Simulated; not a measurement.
Values are calculated unless marked as measured or tabulated.
The osmium ion Os2+, 74 electrons, occupied as [Kr] 4d10 4f14 5s2 5p4 5d6 6p2 (not the ground configuration). Level of theory: scalar-relativistic Kohn-Sham, r2SCAN, spin-unpolarised, spherical densities, finite nucleus; meta-GGA in the generalised Kohn-Sham scheme; Fermi nuclear charge, rms radius 5.4126 fm (a radial shooting solver on a logarithmic mesh with Libxc functionals).

Radial electron density D(r) = 4 pi r^2 rho(r):

```
   r/bohr * D(r) (the largest magnitude, 141, reaches the edge; | marks zero)
 0.002595 |            *
 0.003021 |               *
 0.003517 |                  *
 0.004095 |                     *
 0.004767 |                         *
 0.005549 |                            *
  0.00646 |                                *
 0.007521 |                                   *
 0.008755 |                                      *
  0.01019 |                                       *
  0.01187 |                                        *
  0.01381 |                                       *
  0.01608 |                                      *
  0.01872 |                                    *
  0.02179 |                                   *
  0.02537 |                                   *
  0.02954 |                                      *
  0.03439 |                                          *
  0.04003 |                                               *
   0.0466 |                                                    *
  0.05425 |                                                      *
  0.06316 |                                                    *
  0.07353 |                                                *
  0.08629 |                                           *
   0.1005 |                                         *
   0.1169 |                                            *
   0.1361 |                                                *
   0.1585 |                                                 *
   0.1845 |                                             *
   0.2148 |                                   *
   0.2501 |                            *
   0.2911 |                          *
   0.3389 |                            *
   0.3945 |                               *
   0.4593 |                             *
   0.5347 |                       *
   0.6225 |               *
   0.7246 |          *
   0.8436 |       *
   0.9821 |      *
    1.143 |    *
    1.331 |   *
    1.549 |  *
    1.804 | *
      2.1 |*
    2.445 |*
    2.846 |*
    3.313 *
    3.857 *
     4.49 *
    5.227 *
    6.086 *
    7.085 *
    8.248 *
```

D(r) has 4 maxima, at r = 0.0119, 0.0547, 0.152, 0.401 bohr, and minima at 0.0231, 0.0981, 0.282 bohr, inside which lie 1.90, 11.02, 29.86 electrons.

Cost: the calculation behind this took 0.13 s of wall time on one thread (processor not recorded).
